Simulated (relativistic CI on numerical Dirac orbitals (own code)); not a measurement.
## Po73+: what numerical and physical settings do to a radial Dirac CI calculation

Reference input:

```
atom Po  Z=84  charge=73  electrons=11
nucleus A=209  rms_radius_fm=5.5628
hamiltonian dirac-coulomb  breit=on  qed=on  c_scale=1
orbitals kli  potential=per-configuration
slater_scale 1
correlation none
mixing on
grid step=0.0125 r_max=2
scf mixing=0.4 start=green max_iterations=150 tolerance=2e-08 node_fill=0.05
configurations
  [Ne] 3s
end
```

Computed lowest total energy -15043.57427 Ha, 8 SCF steps. Runs with settings changed; * marks those that are bad on purpose:

```tsv
Changed	Outcome	Lowest level	ΔE (Ha)	First excitation (cm⁻¹)	SCF steps	Message
node fill of the KLI weights 0.5, grid step 0.008	converged	3s ²S1/2	-0.0326		8	
node fill of the KLI weights 0	converged	3s ²S1/2	0.00532		8	
grid step 0.006, Slater scale 0.6, SCF tolerance 1e-05	converged	3s ²S1/2	-0.000131		7	
QED terms off, grid step 0.03	converged	3s ²S1/2	-18		8	
charge 72 *	refused				0	configuration [Ne] 3s has 11 electrons, the ion has 12
```
